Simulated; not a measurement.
Consider the cleavage of the Si–B bond: `CB(C)[SiH2]F` + H–F → `F[SiH2]F` + `CBC`.

Program: an electronic-structure code. Geometries: PBE0-D4/def2-TZVP. ΔE: electronic, gas phase. CCSD(T)/CBS is the MP2 limit (def2-TZVPP, def2-QZVPP) plus CCSD(T) − MP2 in def2-TZVPP, frozen cores. This one scheme is used for every species. DFT in def2-TZVPP. HSE06 is defined as in plane-wave codes. One conformer a species, not always the lowest.

(1) Is it downhill or uphill in electronic energy at CCSD(T)/CBS, and by how much? (Best estimate.)

(2) What do these levels give: PBE-D4, HSE06-D4, HF/def2-SVP, CCSD/def2-SVP, SCS-MP2/def2-QZVPP, CCSD/CBS(def2)? (Best estimate.)

Largest T1 diagnostic among the species: 0.012.

## Answers

(1) The program gave: Downhill: ΔE = -170.6 kJ/mol.

(2) Computed: PBE-D4 -149.2, HSE06-D4 -155.8, HF/def2-SVP -182.7, CCSD/def2-SVP -163.9, SCS-MP2/def2-QZVPP -183.1, CCSD/CBS(def2) -174.7 kJ/mol.

At CCSD(T), def2-SVP lies +9.6 kJ/mol from the extrapolated value and def2-TZVPP −1.3 kJ/mol. In def2-TZVPP, CCSD(T) changes the Hartree–Fock value by +32.2 kJ/mol (the triples alone add +4.1 kJ/mol) and MP2 changes it by +26.6 kJ/mol.

Wall times of runs on species here (2 to 13 atoms): CCSD(T)/def2-SVP single point (4 runs), 0.15 to 4.3 s each; PBE0-D4/def2-TZVP vibrational analysis (4 runs), 1.2 s to 2.1 min each. They ran on 2 to 4 threads of Arm Neoverse V2 or Intel Xeon Platinum 8488C (where recorded). Some hosts were shared with other jobs. The program was a development build.
